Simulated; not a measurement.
Reactions of BH$_{7}$OSSi$_{2}$ (`[SiH3]O[SiH2]BS`).

Program: an electronic-structure code. Geometries: PBE0-D4/def2-TZVP. ΔE: electronic, gas phase. CBS: MP2 limit from def2 TZ/QZ plus the TZ coupled-cluster correction, frozen cores. This one scheme is used for every species, atoms too. Functionals use def2-TZVPP. Open shells (•) are unrestricted, without spin–orbit coupling. Spin–orbit coupling would lower the free atoms: a little for B, O, S, Si. Each species was taken in one conformer, which may not be the lowest.

```
                                                                 reaction  r2SCAN-D4 (kJ/mol)  CCSD(T)/CBS(def2) (kJ/mol)
                     `[SiH3]O[SiH2]BS` + CH₃SH → `CS[SiH2]O[SiH3]` + `BS`                 -77                         -79
`[SiH3]O[SiH2]BS` + `C[O][AlH][Cl]` → `C[SiH2]O[SiH3]` + `SB[O][AlH][Cl]`                -235                        -236
                          `[SiH3]O[SiH2]BS` → B• + 7 H• + O• + S• + 2 Si•                4025                        4014
                         `[SiH3]O[SiH2]BS` + CH₃NH₂ → `CNBS` + disiloxane                -127                        -127
        `[SiH3]O[SiH2]BS` + `FCO[SiH3]` → `[SiH3]OBS` + `FC[SiH2]O[SiH3]`                -153                        -158
               `[SiH3]O[SiH2]BS` + fluoromethane → `FC[SiH2]BS` + silanol                 130                         133
                          `[SiH3]O[SiH2]BS` → `[BH]S`• + `[SiH2]O[SiH3]`•                 359                         392
`[SiH3]O[SiH2]BS` + `C=C(F)N[SiH3]` → `C=C(F)BS` + `[SiH3]N[SiH2]O[SiH3]`                -124                        -136
                          `[SiH3]O[SiH2]BS` + CH₄ → `C[SiH2]BS` + silanol                 117                         117
      `[SiH3]O[SiH2]BS` + `[OH][AlH][Cl]` → `SB[O][AlH][Cl]` + disiloxane                -125                        -126
```

Largest T1 diagnostic: 0.018, for `[BH]S`•.

Wall-clock times of runs on species here (4 to 14 atoms): PBE0-D4/def2-TZVPP single point (24 runs), 0.25 to 8.5 s each on 2 to 4 threads, plus one NVIDIA H100 GPU for one of the runs; PBE0-D4/def2-TZVP vibrational analysis (20 runs), 1.7 s to 6.1 min each on 2 to 4 threads. They ran on various AMD EPYC, Arm Neoverse and Intel Xeon processors (where recorded). Some hosts and some GPUs were shared, so the times are rough. The program was a development build.
